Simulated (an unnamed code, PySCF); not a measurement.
Here is a job for PySCF.
```python
from pyscf import gto, scf, dft

mol = gto.Mole()
mol.atom = '''
    C    -0.45013487    1.29434364    0.01997493
    C    -1.34937161    0.21931647   -0.16291149
    C    -0.87439970   -1.06105354   -0.17218574
    N     0.45309025   -1.27427717   -0.08256961
    C     1.34202258   -0.29564834    0.17783372
    C     0.92185336    1.00364688    0.19576247
    H    -0.81614899    2.29995551    0.13865777
    H    -2.41012935    0.37892522   -0.28096722
    H    -1.50864941   -1.92211236   -0.30191390
    H     2.37198155   -0.58199991    0.31091895
    H     1.65149590    1.78154108    0.36044841
'''
mol.basis = 'cc-pvdz'
mol.spin = 2
mol.verbose = 4
mol.build()

mf = dft.UKS(mol)
mf.xc = 'bhandhlyp'
mf.grids.atom_grid = (99, 590)
mf.grids.prune = None
mf.kernel()
```

Task: Convert this to an input for the unnamed code.

Result: Several could match; the one computed here: 
Unnamed-code input:
```yaml
crystal:
  periodic: [false, false, false]
  atoms:
    - {symbol: C, position_ang: [-0.45013487, 1.29434364, 0.01997493]}
    - {symbol: C, position_ang: [-1.34937161, 0.21931647, -0.16291149]}
    - {symbol: C, position_ang: [-0.87439970, -1.06105354, -0.17218574]}
    - {symbol: N, position_ang: [0.45309025, -1.27427717, -0.08256961]}
    - {symbol: C, position_ang: [1.34202258, -0.29564834, 0.17783372]}
    - {symbol: C, position_ang: [0.92185336, 1.00364688, 0.19576247]}
    - {symbol: H, position_ang: [-0.81614899, 2.29995551, 0.13865777]}
    - {symbol: H, position_ang: [-2.41012935, 0.37892522, -0.28096722]}
    - {symbol: H, position_ang: [-1.50864941, -1.92211236, -0.30191390]}
    - {symbol: H, position_ang: [2.37198155, -0.58199991, 0.31091895]}
    - {symbol: H, position_ang: [1.65149590, 1.78154108, 0.36044841]}
basis:
  gaussian:
    orbitals: cc-pVDZ
hamiltonian:
  xc: {name: BHLYP}
magnetization: {spin_polarized: true, initial_magnetization: 2}
accuracy: high
```

Both were run: PySCF gave -248.003336 Eh and the unnamed code -248.003336 Eh, 0.000 mEh apart.
